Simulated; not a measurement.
Basis sets compared for GaMe2(iBu) (C6H15Ga). The state is a singlet with charge 0. Geometry PBE-D4/def2-SVP. The program on 4 threads of Arm Neoverse V2 on a shared host; times are rough, and most runs start from earlier orbitals.

```xyz
22

C    -1.412    1.208   -2.086
C     0.765   -1.412   -2.234
C    -0.921   -0.762    0.741
C     0.034   -0.083    1.745
C    -0.045    1.447    1.656
C     1.480   -0.566    1.570
Ga   -0.524   -0.324   -1.177
H    -1.984    0.855   -2.971
H    -0.647    1.918   -2.467
H    -2.103    1.763   -1.421
H     1.644   -0.788   -2.502
H     0.311   -1.746   -3.191
H     1.130   -2.302   -1.684
H    -0.874   -1.866    0.865
H    -1.969   -0.458    0.955
H    -0.284   -0.368    2.776
H     0.309    1.811    0.664
H     0.585    1.937    2.427
H    -1.086    1.811    1.783
H     1.883   -0.278    0.573
H     1.553   -1.670    1.644
H     2.154   -0.128    2.335
```

Binding counts from free atoms (C triplet, Ga doublet, H doublet) in the same basis, without a counterpoise term.

```tsv
level	functions	energy (Eh)	HOMO (eV)	LUMO (eV)	binding per atom (eV)	wall time
PBE-D4/def2-SVP	191	-2161.4822	-5.71	-1.37	3.99	2.6 s
PBE0-D4/def2-SVP	191	-2161.5777	-6.93	-0.56	3.96	4.1 s
```

Task: Estimate the rows for PBE-D4/def2-TZVP (with forces), PBE0-D4/def2-TZVP.

Result: 
| level | functions | energy (Eh) | HOMO (eV) | LUMO (eV) | binding per atom (eV) | wall time |
| --- | --- | --- | --- | --- | --- | --- |
| PBE-D4/def2-TZVP (with forces) | 324 | -2161.9896 | -5.80 | -1.47 | 3.96 | 6 s |
| PBE0-D4/def2-TZVP | 324 | -2162.0755 | -6.97 | -0.64 | 3.93 | 11 s |
